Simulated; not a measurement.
Ds, 110 electrons, occupied as [Rn] 5f14 6d9 7s1 (a chosen configuration; the ground configuration is not known). Method: Dirac Kohn-Sham, PBE, spin-unpolarised, spherical densities, finite nucleus; open shells fill j = l - 1/2 first; Fermi nuclear charge, rms radius 6.05 fm (estimated from 0.836 A^(1/3) + 0.57 fm); computed with a radial shooting solver on a logarithmic mesh with Libxc functionals.

Unscreened Slater integrals over Kohn-Sham orbitals (cm^-1). Large and small components are both included. Empty in this configuration: 7p1/2.

F0(6d5/2,6d5/2): 98372
F2(6d5/2,6d5/2): 50471
F4(6d5/2,6d5/2): 33142
F0(6d5/2,6d3/2): 103020
F2(6d5/2,6d3/2): 52920
G2(6d5/2,6d3/2): 52599
G4(6d5/2,6d3/2): 34686
F0(6d5/2,7s1/2): 82853
G2(6d5/2,7s1/2): 31975
F0(6d5/2,6p3/2): 116690
F2(6d5/2,6p3/2): 55112
G1(6d5/2,6p3/2): 61853
G3(6d5/2,6p3/2): 38548
F0(6d5/2,7p1/2): 66095
G3(6d5/2,7p1/2): 14944
F0(6d3/2,6d3/2): 108380
F2(6d3/2,6d3/2): 56310
F0(6d3/2,7s1/2): 85311
G2(6d3/2,7s1/2): 28650
F0(6d3/2,6p3/2): 124680
F2(6d3/2,6p3/2): 61908
G1(6d3/2,6p3/2): 73551
G3(6d3/2,6p3/2): 45806
F0(6d3/2,7p1/2): 67317
G1(6d3/2,7p1/2): 18538
F0(7s1/2,7s1/2): 74560
F0(7s1/2,6p3/2): 91432
G1(7s1/2,6p3/2): 12460
F0(7s1/2,7p1/2): 62057
G1(7s1/2,7p1/2): 38097
F0(6p3/2,6p3/2): 152010
F2(6p3/2,6p3/2): 83103
F0(6p3/2,7p1/2): 70117
G2(6p3/2,7p1/2): 4238.9
F0(7p1/2,7p1/2): 54335

Run time: the run behind this needed 0.21 s of wall time on one thread (processor not recorded).
